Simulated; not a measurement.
Reactions of C2H8SiTe, SMILES `CC([SiH3])[TeH]`.

Isolated molecules relaxed with PBE0-D4/def2-TZVP; ΔE leaves out vibrations. CCSD(T)/CBS adds triple-zeta CCSD(T) − MP2 to the extrapolated MP2 energy (def2 sets, frozen cores). This one scheme is used for every species. Functionals use def2-TZVPP. def2 core potentials past Kr. For As, Ga, In, Te outer-core shells are correlated without core-valence functions, which leaves a few kJ/mol of doubt a bond. Scalar relativity is left out up to krypton. One conformer a species, not always the lowest.

```tsv
reaction	PBE-D4 (kcal/mol)	MP2/CBS(def2) (kcal/mol)	CCSD(T)/CBS(def2) (kcal/mol)
`CC([SiH3])[TeH]` + `[CH3][In]([NH2])[OH]` → `[CH3][In]([NH2])[TeH]` + `CC(O)[SiH3]`	-8.5	-4.6	-6.2
`CC([SiH3])[TeH]` + `CC(=O)O` → `O=C(O)[TeH]` + `CC(C)[SiH3]`	3.2	7.6	7.2
`CC([SiH3])[TeH]` + `N[SiH3]` → `N[SiH2][TeH]` + `CC[SiH3]`	-25.0	-22.2	-22.4
`CC([SiH3])[TeH]` + `[CH3][GaH2]` → `[CH3][GaH][SiH3]` + `CC[TeH]`	-7.4	-2.6	-4.7
`CC([SiH3])[TeH]` + `CF` → `FC[TeH]` + `CC[SiH3]`	0.7	5.2	3.6
`CC([SiH3])[TeH]` + `CO[SiH2]F` → `F[SiH2]OC[SiH3]` + `CC[TeH]`	3.5	5.7	4.4
`CC([SiH3])[TeH]` + `N[AsH2]` → `N[AsH][TeH]` + `CC[SiH3]`	-25.5	-21.8	-21.8
`CC([SiH3])[TeH]` + `ClBCCl` → `ClC[TeH]` + `CC([SiH3])BCl`	-0.4	0.5	0.3
`CC([SiH3])[TeH]` + `BN(C)CC` → `BN([SiH3])CC` + `CC(C)[TeH]`	-14.2	-17.5	-16.8
`CC([SiH3])[TeH]` + `C=C(F)BC` → `C=C(F)B[SiH3]` + `CC(C)[TeH]`	12.1	15.3	13.6
```

Largest T1 diagnostic: 0.015, for `O=C(O)[TeH]`.

Wall times of runs on species here (5 to 15 atoms): PBE-D4/def2-TZVPP single point (27 runs), 0.65 to 12 s each on 2 to 4 threads; PBE0-D4/def2-TZVP vibrational analysis (24 runs), 7.5 s to 17 min each on 2 to 4 threads, plus one NVIDIA H100 GPU for one of the runs. They ran on various AMD EPYC, Arm Neoverse and Intel Xeon processors (where recorded). Some hosts and some GPUs were shared, so the times are rough. The program was a development build.
